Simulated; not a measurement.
Results of a calculation; reference values are marked as such.
Ra LXXVII, 12 electrons, occupied as [Ne] 3s2. Level of theory: Dirac Kohn-Sham, PBE, spin-unpolarised, spherical densities, point nucleus (a radial shooting solver on a logarithmic mesh with Libxc functionals).

Normalised radial functions P(r) = r R(r) (large component), r in bohr:

```
   r/bohr * 2s1/2, o 3s1/2, + 3p3/2 (the largest magnitude, 4.18, reaches the edge; | marks zero, & curves that meet)
 0.001499                             +    o   *
 0.001663                             +    o   *
 0.001845                             +    o    *
 0.002064                             +    o    *
  0.00229                             +     o    *
 0.002562                             +     o     *
 0.002842                             +     o     *
 0.003154                             |+     o     *
 0.003528                             |+     o     *
 0.003914                             |+     o      *
 0.004378                             |+     o      *
 0.004858                             |+     o      *
  0.00539                             |+      o      *
 0.006029                             | +     o      *
  0.00669                             | +    o       *
 0.007483                             | +    o      *
 0.008303                             |  +   o      *
 0.009213                             |  +  o      *
  0.01031                             |   + o     *
  0.01143                             |    &    *
  0.01279                             |   o+  *
  0.01419                             | o   &
  0.01575                             |o  *  +
  0.01761                            o|*      +
  0.01954                          *o |        +
  0.02169                       * o   |         +
  0.02426                   *   o     |         +
  0.02691                *    o       |          +
   0.0301            *      o         |          +
   0.0334         *        o          |           +
  0.03706      *           o          |          +
  0.04146    *            o           |          +
    0.046  *               o          |         +
  0.05145  *                o         |       +
  0.05709  *                   o      |     +
  0.06335    *                    o   |  +
  0.07085      *                     +o
  0.07862         *               +   |   o
  0.08794            *        +       |       o
  0.09758                *+           |           o
   0.1083              +    *         |               o
   0.1211            +         *      |                 o
   0.1344           +            *    |                  o
   0.1503           +              *  |                  o
   0.1668            +              * |                o
   0.1851              +             *|              o
    0.207                 +           *           o
   0.2297                   +         *        o
   0.2569                      +      *     o
    0.285                         +   *   o
   0.3163                          +  * o
   0.3538                            +*o
   0.3925                            +&
   0.4391                             &
   0.4872                             &
```

2s1/2: eigenvalue -26097 eV, 1 radial node at r = 0.0180 bohr, <r> = 0.0596 bohr, 90 % of the charge inside 0.0939 bohr. 3s1/2: eigenvalue -10690.0 eV, 2 radial nodes at r = 0.0168, 0.0715 bohr, <r> = 0.145 bohr, 90 % of the charge inside 0.212 bohr. 3p3/2 (empty): eigenvalue -9604.1 eV, 1 radial node at r = 0.0691 bohr, <r> = 0.149 bohr, 90 % of the charge inside 0.221 bohr.

Run time: the calculation behind this needed 0.06 s of wall time on one thread (processor not recorded).
